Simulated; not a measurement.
`NC([SiH3])[SeH]` + `[Cl][GaH][Cl]` → `[Cl][Ga]([Cl])[SeH]` + `NC[SiH3]`  (formal exchange of groups at the Se–C bond)

Gas-phase electronic energies from the program, PBE0-D4/def2-TZVP geometries. CBS: MP2 limit from def2 TZ/QZ plus the TZ coupled-cluster correction, frozen cores. DFT in def2-TZVPP. For Ga, Se outer-core shells are correlated without core-valence functions, which leaves a few kJ/mol of doubt a bond. Scalar relativity is left out up to krypton. One conformer a species, not always the lowest.

| level | ΔE (kJ/mol) |
| --- | --- |
| PBE-D4 | -138.2 |
| PBE | -140.8 |
| CCSD/def2-TZVPP | -146.8 |
| MP2/def2-QZVPP | -145.4 |

Question: What does CCSD(T)/CBS give? (An estimate is asked.)

Answer: The calculation gave: -144.4 kJ/mol. The listed levels differ from it by 6.2, 3.6, -2.4, -1.0 kJ/mol.

Largest T1 diagnostic among the species: 0.011.

In def2-TZVPP, CCSD(T) changes the Hartree–Fock value by +16.5 kJ/mol (the triples alone add +2.8 kJ/mol) and MP2 changes it by +14.8 kJ/mol. The D4 term adds +4.2 kJ/mol with B3LYP and +2.0 kJ/mol with PBE0; it sums over pairs of atoms, weighted by their polarisabilities, and B3LYP, whose exchange is more repulsive, gets the larger term.

B3LYP here is the variant with VWN-RPA as its local correlation; programs differ in this.

CCSD(T)/CBS has its own doubt, a few kJ/mol and more with outer-core shells, so smaller differences from it don't rank the levels.

Wall-clock times of runs on species here (4 to 11 atoms): PBE-D4/def2-TZVPP single point (4 runs), 1.8 to 3 s each; MP2/def2-QZVPP single point (4 runs), 13 to 25 s each; PBE0-D4/def2-TZVP relaxation (4 runs), 16 to 51 s each; PBE0-D4/def2-TZVP vibrational analysis (3 runs), 53 to 81 s each. They ran on 2 to 4 threads of Arm Neoverse V1 or Arm Neoverse V2 (where recorded). Some hosts were shared, and the program was a development build.
